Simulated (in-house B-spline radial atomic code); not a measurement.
Removal energies of one electron outside the [Ar] 3d10 core along the 29-electron series, with the parts due to correlation (partial-wave tail included) and to Breit and QED terms, both contained in the total; recoil is left out. Computed with a B-spline radial code for spherical atoms: frozen-core Dirac-Hartree-Fock with a screened correlation potential.

For ions that NIST doesn't list, the configuration is carried over from the isoelectronic series.

```tsv
ion	Z	removal energy of 4p1/2 (eV)	correlation part of 4p1/2 (eV)	Breit and QED part of 4p1/2 (eV)	removal energy of 4d3/2 (eV)	correlation part of 4d3/2 (eV)	Breit and QED part of 4d3/2 (eV)
Ds81+	110	7554.19	2.8018	-18.987	6395.33	2.4211	-6.8142
Rg82+	111	7763.31	2.8351	-19.878	6552.12	2.4331	-7.0601
Cn83+	112	?	?	?	?	?	?
Fl85+	114	8419.3	2.9411	-22.79	7034.99	2.47	-7.8307
Mc86+	115	?	?	?	?	?	?
Lv87+	116	8882.3	3.0196	-24.947	7367.4	2.4955	-8.3725
Ts88+	117	9122.1	3.0614	-26.096	7536.78	2.5085	-8.6517
Og89+	118	9367.74	3.1032	-27.294	7708.3	2.5218	-8.9369
```

(1) Fill in the row of Cn83+.

(2) Fill in the row of Mc86+.

Answers

(1) removal energy of 4p1/2 (eV): 7977.08; correlation part of 4p1/2 (eV): 2.8693; Breit and QED part of 4p1/2 (eV): -20.807; removal energy of 4d3/2 (eV): 6710.99; correlation part of 4d3/2 (eV): 2.4452; Breit and QED part of 4d3/2 (eV): -7.3111.

(2) removal energy of 4p1/2 (eV): 8648.12; correlation part of 4p1/2 (eV): 2.9795; Breit and QED part of 4p1/2 (eV): -23.846; removal energy of 4d3/2 (eV): 7200.14; correlation part of 4d3/2 (eV): 2.4827; Breit and QED part of 4d3/2 (eV): -8.0986.

Cost: 8 timed runs behind this needed 33 s to 2 min of wall time each (median 80 s), on one thread (processor not recorded).
